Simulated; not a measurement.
Task: No74+, 28 electrons, occupied as [Ar] 3d10 (the NIST ground configuration). Calculated with a radial shooting solver on a logarithmic mesh with Libxc functionals: non-relativistic Kohn-Sham, PBE, spin-polarised, spherical densities, point nucleus; relativity is left out, which matters for an element this heavy. Some entries of the table are withheld. Estimate them.

orbital  occ.  eigenvalue (eV)  r(max) (bohr)
1s          2              (1)       0.009840
2s          2        -27039.10        0.05300
2p          6        -26426.16        0.04096
3s          2              (2)         0.1404
3p          6        -10130.78         0.1311
3d         10              (3)         0.1014

Result: 
(1) 1s eigenvalue (eV): -129584.9
(2) 3s eigenvalue (eV): -10419.03
(3) 3d eigenvalue (eV): -9609.374

The run behind this took 0.09 s (wall time) on one thread (processor not recorded).
